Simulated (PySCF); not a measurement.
Cl₂GaH₃O₂, neutral, multiplicity 1.

```xyz
8

Ga    -0.1198     0.1410    -0.1004
Cl     1.5973     0.0456    -1.4044
Cl     0.2152     0.2237     2.0456
O     -1.6781     0.8058    -0.7290
H     -1.6079     1.5158    -1.3784
O     -1.1064    -1.6952    -0.1159
H     -1.9629    -1.3587    -0.4463
H     -1.2514    -1.9921     0.7981
```
Charge 0, spin multiplicity 1.

The structure is a stationary point at B3LYP-D3(BJ)/def2-SVP. The structure was generated by enumeration; whether it is a known compound was not checked. The values are those of a single conformer.

Level of theory: PBE0/pcSseg-1 (PySCF). Non-relativistic, no solvent.

Computed absolute GIAO shielding of each atom: isotropic value and principal components (ppm):
| atom | σ(iso) | σ11 | σ22 | σ33 | span |
|---|---|---|---|---|---|
| Ga1 | 1500.2 | 1244.9 | 1595.6 | 1660.2 | 415.4 |
| Cl2 | 945.7 | 866.6 | 894.0 | 1076.5 | 209.9 |
| Cl3 | 945.0 | 852.8 | 904.9 | 1077.4 | 224.6 |
| O4 | 281.7 | 241.8 | 283.4 | 320.0 | 78.2 |
| H5 | 29.8 | 20.9 | 24.1 | 44.3 | 23.4 |
| O6 | 269.6 | 217.2 | 292.6 | 298.9 | 81.8 |
| H7 | 27.1 | 17.8 | 25.9 | 37.8 | 20.0 |
| H8 | 28.2 | 20.0 | 24.8 | 39.9 | 19.9 |
